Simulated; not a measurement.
Program: an electronic-structure code. Geometries: PBE0-D4/def2-TZVP. ΔE: electronic, gas phase. CCSD(T)/CBS is the MP2 limit (def2-TZVPP, def2-QZVPP) plus CCSD(T) − MP2 in def2-TZVPP, frozen cores. This one scheme is used for every species. For Ge outer-core shells are correlated without core-valence functions, which leaves a few kJ/mol of doubt a bond. Scalar relativity is left out up to krypton. One conformer a species, not always the lowest.

Consider the formal exchange of groups at a C–B bond: `NCBO` + `[SiH3][GeH3]` → `NC[SiH2][GeH3]` + `BO`.

`NCBO`:

```xyz
10

N     1.096   -0.015    0.584
C    -0.269   -0.519    0.381
B    -0.959    0.283   -0.794
O    -0.320    1.376   -1.245
H     1.751   -0.512   -0.006
H     1.410   -0.139    1.537
H    -0.859   -0.310    1.283
H    -0.330   -1.608    0.250
H    -2.016   -0.012   -1.277
H     0.496    1.457   -0.713
```

`[SiH3][GeH3]`:

Z-matrix (Å, degrees):
```
Si
Ge 1 2.378
H 1 1.487 2 110.1
H 1 1.487 2 110.1 3 -120.0
H 1 1.487 2 110.1 3 120.0
H 2 1.538 1 110.6 3 179.7
H 2 1.538 1 110.6 3 -60.3
H 2 1.538 1 110.6 3 59.7
```

`NC[SiH2][GeH3]`:

Z-matrix (Å, degrees):
```
C
Si 1 1.889
N 1 1.457 2 110.7
H 1 1.095 2 106.5 3 118.0
H 1 1.102 2 109.1 3 -127.7
Ge 2 2.382 1 110.6 3 58.3
H 2 1.490 1 109.4 3 177.7
H 2 1.487 1 110.5 3 -62.7
H 3 1.012 1 111.3 2 177.5
H 3 1.012 1 111.3 2 -63.2
H 6 1.538 2 111.7 1 -173.9
H 6 1.541 2 111.3 1 -53.6
H 6 1.540 2 110.8 1 65.7
```

`BO`:

```xyz
5

B     0.098    0.250   -0.324
O    -0.397   -0.057    0.891
H     0.019    1.394   -0.666
H     0.590   -0.599   -1.018
H    -0.310   -0.987    1.117
```

```json
{"level": "MP2/def2-TZVPP", "ΔE (eV)": "0.31"}
{"level": "CCSD/CBS(def2)", "ΔE (eV)": "0.32"}
```

Problem. What does CCSD(T)/CBS give? (Estimate.)

Solution. The program gave: +0.32 eV. The listed levels differ from it by -0.01, 0.00 eV.

Largest T1 diagnostic among the species: 0.014.

The D4 term adds −0.05 eV with B3LYP and −0.03 eV with PBE0; it sums over pairs of atoms, weighted by their polarisabilities, and B3LYP, whose exchange is more repulsive, gets the larger term.

B3LYP here is the variant with VWN-RPA as its local correlation; programs differ in this.

CCSD(T)/CBS has its own doubt, a few kJ/mol and more with outer-core shells, so smaller differences from it don't rank the levels.

Wall-clock times of runs on species here (5 to 13 atoms): PBE0-D4/def2-TZVPP single point (4 runs), 0.65 to 4.2 s each on 2 to 4 threads; CCSD(T)/def2-TZVPP single point (4 runs), 2.5 s to 4.7 min each on 2 to 4 threads, plus one NVIDIA H100 GPU for one of the runs; PBE0-D4/def2-TZVP relaxation (4 runs), 3.3 to 48 s each on 2 to 4 threads; PBE0-D4/def2-TZVP vibrational analysis (2 runs), 13 to 26 s each on 2 threads; MP2/def2-QZVPP single point (2 runs), 5.5 to 33 s each on 2 to 4 threads; CCSD(T)/def2-QZVPP single point (2 runs), 15 to 37 s each on 2 threads, plus one NVIDIA H100 GPU for one of the runs. They ran on AMD EPYC 7R13 or Arm Neoverse V1 (where recorded). Some hosts and some GPUs were shared, and the program was a development build.
